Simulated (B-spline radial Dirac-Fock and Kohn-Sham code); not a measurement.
Kohn-Sham estimates against Dirac-Fock for the levels of Am

System: atomic americium, [Rn] 5f6 7s2 7p1 (not the ground configuration).

The density-functional columns are spherical, spin-unpolarised Dirac-Kohn-Sham results without Breit or QED terms: −ε is minus the orbital energy of the initial state and ΔSCF the difference of two total energies. The reference in the last column comes from Dirac-Fock (average of configuration) total-energy differences with a finite nucleus, the Breit interaction including its frequency dependence, and self-energy and vacuum-polarisation corrections. All numbers are from an atomic code on a B-spline grid, in eV; a selection of levels is shown. For the 1s level of heavy atoms much of the gap between ΔSCF and the reference is the Breit and QED part, -824.5 eV here; for other levels the error of the functional can be larger.

| level | LDA −ε | LDA ΔSCF | Dirac-Fock |
| --- | --- | --- | --- |
| 1s | 124993.4 | 125804.4 | 124980.9 |
| 2s | 23640.4 | 23795.9 | 23824.7 |
| 2p1/2 | 22857.0 | 23062.8 | 22961.9 |
| 2p3/2 | 18367.7 | 18523.3 | 18521.3 |
| 3s | 6033.5 | 6079.4 | 6152.0 |
| 3p1/2 | 5668.9 | 5719.2 | 5761.2 |
| 3p3/2 | 4626.0 | 4668.1 | 4720.7 |
| 3d3/2 | 4041.4 | 4093.0 | 4111.0 |
| 3d5/2 | 3833.5 | 3882.4 | 3906.3 |
| 4s | 1569.3 | 1588.9 | 1639.7 |
| 4p1/2 | 1402.0 | 1421.7 | 1461.3 |
| 4p3/2 | 1125.4 | 1143.0 | 1183.2 |
| 4d3/2 | 857.3 | 875.1 | 899.9 |
| 4d5/2 | 807.0 | 824.2 | 849.3 |
| 4f5/2 | 453.7 | 471.9 | 474.5 |
| 4f7/2 | 440.3 | 458.1 | 461.4 |
| 5s | 358.0 | 367.5 | 384.6 |
| 5p1/2 | 291.1 | 300.2 | 311.6 |
| 5p3/2 | 222.5 | 230.8 | 244.3 |
| 5d3/2 | 123.8 | 131.5 | 134.5 |
| 5d5/2 | 113.6 | 121.1 | 124.3 |
| 5f | 8.52 | 14.34 | 11.70 |
| 6s | 56.41 | 61.92 | 64.71 |
| 6p1/2 | 36.56 | 41.72 | 40.85 |
| 6p3/2 | 25.30 | 29.96 | 29.21 |
| 7s | 5.93 | 8.63 | 7.05 |
| 7p | 2.11 | 4.05 | 3.64 |

Values without a named source are computed, but for edge energies of neutral atoms, which are taken from tables.
